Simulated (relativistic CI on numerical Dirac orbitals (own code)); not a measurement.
# Energy levels of Th79+

Method of calculation: Dirac-Coulomb-Breit CI, separate exchange-only KLI orbitals for each configuration, model QED, unscaled Slater integrals (own radial code, finite nucleus).

CI space (outside the closed core [Ne]): 3s, 3p, 3d, 4s, 4p, 4d, 4f, 5s, 5p, 5d, 5f, 5g, 6s, 6p, 6d. Levels of other configurations are missing.

The lowest level is 3s 2S_1/2, with 100 % of that term; Hund's rules for 3s give 2S with J = 1/2, in agreement.

```
No.  Configuration  Term    J   E (eV)    %  Landé g  jj configuration (%)
  1             3s    2S  1/2     0.00  100    1.971              3s (100)
  2             3p   2P°  1/2   220.47  100    0.635           3p1/2 (100)
  3             3p   2P°  3/2  1185.93  100    1.312           3p3/2 (100)
  4             3d    2D  3/2  1423.74  100    0.778           3d3/2 (100)
  5             3d    2D  5/2  1631.86  100    1.180           3d5/2 (100)
  6             4s    2S  1/2  5287.33  100    1.986              4s (100)
  7             4p   2P°  1/2  5377.61  100    0.649           4p1/2 (100)
  8             4p   2P°  3/2  5773.01  100    1.322           4p3/2 (100)
  9             4d    2D  3/2  5863.06  100    0.787           4d3/2 (100)
 10             4d    2D  5/2  5952.95  100    1.189           4d5/2 (100)
 11             4f   2F°  5/2  5998.05  100    0.846           4f5/2 (100)
 12             4f   2F°  7/2  6037.83  100    1.132           4f7/2 (100)
 13             5s    2S  1/2  7626.91  100    1.992              5s (100)
 14             5p   2P°  1/2  7671.91  100    0.656           5p1/2 (100)
 15             5p   2P°  3/2  7870.35  100    1.326           5p3/2 (100)
 16             5d    2D  3/2  7914.35  100    0.792           5d3/2 (100)
 17             5d    2D  5/2  7960.65  100    1.193           5d5/2 (100)
 18             5f   2F°  5/2  7983.12  100    0.850           5f5/2 (100)
 19             5f   2F°  7/2  8003.60  100    1.136           5f7/2 (100)
 20             5g    2G  7/2  8006.64  100    0.882           5g7/2 (100)
 21             5g    2G  9/2  8018.72  100    1.104           5g9/2 (100)
 22             6s    2S  1/2  8860.56  100    1.995              6s (100)
 23             6p   2P°  1/2  8886.08  100    0.659           6p1/2 (100)
 24             6p   2P°  3/2  8999.26  100    1.329           6p3/2 (100)
 25             6d    2D  3/2  9024.06  100    0.794           6d3/2 (100)
 26             6d    2D  5/2  9050.89  100    1.195           6d5/2 (100)
```

Energies count from the lowest computed level; ° marks odd parity. Filled j subshells are mostly left out of the jj labels.

The mean weight of the leading LS term, summed over parents, in these 26 levels is 100 %, and that of the leading jj configuration (from the same eigenvectors) 100 %.

At this charge energies of transitions that change n are usually good to better than 1 %, and those within a shell (Δn = 0) to a few per cent.

Timing: the run behind this took 0.62 s of wall time on one thread (processor not recorded).
